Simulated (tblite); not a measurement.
Compound: C₂H₈BFGe.
SMILES with atom numbers: `[CH3:1][CH2:2][B:3]([F:4])[GeH3:5]` (hydrogens: H6, H7, H8 on C1; H9, H10 on C2; H11, H12, H13 on Ge5)

Computed with GFN2-xTB (tblite), gas phase: L-BFGS steps from a force-field or distance-geometry start until the largest atomic force falls under 0.01 eV/Å.

Step 98: E = -442.9747 eV
```
atom  x, y, z in Å  |  force x, y, z in eV/Å
C1      1.4450    0.7615    0.0626    0.002  -0.005  -0.026
C2      1.1012   -0.6842   -0.2944    0.010  -0.009  -0.027
B3     -0.4179   -1.0707   -0.1333    0.014   0.027  -0.019
F4     -0.7333   -2.3453   -0.2808   -0.025  -0.007   0.010
Ge5    -1.9272    0.2360    0.2282   -0.013  -0.029  -0.002
H6      1.2196    0.9603    1.1090    0.007  -0.007  -0.008
H7      0.8597    1.4485   -0.5479   -0.002   0.011   0.012
H8      2.5001    0.9661   -0.1063   -0.005   0.008   0.008
H9      1.7272   -1.3654    0.2913   -0.001   0.004  -0.011
H10     1.3840   -0.8692   -1.3391    0.003  -0.002   0.049
H11    -2.2293    1.1591   -0.9108    0.013  -0.006   0.011
H12    -1.6823    1.1826    1.3575   -0.004   0.016   0.009
H13    -3.2513   -0.3787    0.5461    0.000   0.000  -0.007
```

Step 99: E = -442.9749 eV
```
atom  x, y, z in Å  |  force x, y, z in eV/Å
C1      1.4513    0.7613    0.0621    0.013  -0.047  -0.011
C2      1.1013   -0.6826   -0.2956    0.027  -0.017  -0.033
B3     -0.4180   -1.0660   -0.1322    0.009   0.005   0.000
F4     -0.7354   -2.3413   -0.2731   -0.013   0.002   0.004
Ge5    -1.9314    0.2349    0.2289   -0.010  -0.008   0.006
H6      1.2301    0.9554    1.1087   -0.011   0.017   0.041
H7      0.8689    1.4511   -0.5442   -0.045   0.045  -0.019
H8      2.5057    0.9643   -0.1073    0.031  -0.002  -0.005
H9      1.7277   -1.3670    0.2864   -0.010   0.010  -0.008
H10     1.3814   -0.8666   -1.3406    0.003  -0.008   0.026
H11    -2.2340    1.1554   -0.9110    0.007   0.000  -0.003
H12    -1.6991    1.1873    1.3563    0.007   0.008   0.010
H13    -3.2528   -0.3857    0.5437   -0.005  -0.006  -0.008
```

Problem. Estimate the geometry and energy of step 100. (The exact step hangs on the optimiser's Hessian estimate; all steps are aligned on step 99, rigid shifts and turns removed.)

Solution. E = -442.9751 eV, largest force 0.040 eV/Å
```
atom  x, y, z in Å  |  force x, y, z in eV/Å
C1      1.4487    0.7623    0.0586    0.008  -0.014   0.007
C2      1.1017   -0.6833   -0.2955    0.025  -0.018  -0.026
B3     -0.4180   -1.0669   -0.1352    0.004  -0.008   0.004
F4     -0.7363   -2.3421   -0.2782   -0.007   0.013   0.003
Ge5    -1.9303    0.2336    0.2313   -0.006   0.011   0.007
H6      1.2193    0.9615    1.1042    0.002   0.007  -0.011
H7      0.8700    1.4511   -0.5552   -0.015   0.009   0.008
H8      2.5053    0.9635   -0.1038    0.000   0.002   0.000
H9      1.7260   -1.3653    0.2924   -0.017   0.018  -0.011
H10     1.3875   -0.8718   -1.3380    0.001  -0.004   0.025
H11    -2.2297    1.1611   -0.9045    0.007  -0.004   0.003
H12    -1.6949    1.1811    1.3635    0.002  -0.003  -0.001
H13    -3.2537   -0.3842    0.5425   -0.005  -0.007  -0.007
```

The energy changes by -0.0002 eV. The first-order estimate −F·Δx gives -0.0003 eV and the mean of the old and new forces, exact on a quadratic surface, -0.0002 eV. The step makes an angle of 84° with the force vector and moves no atom by more than 0.013 Å.

What follows is the cost of the whole relaxation. Time: 0.85 s. Hardware: an Arm Neoverse N1 with one thread, on a shared host.
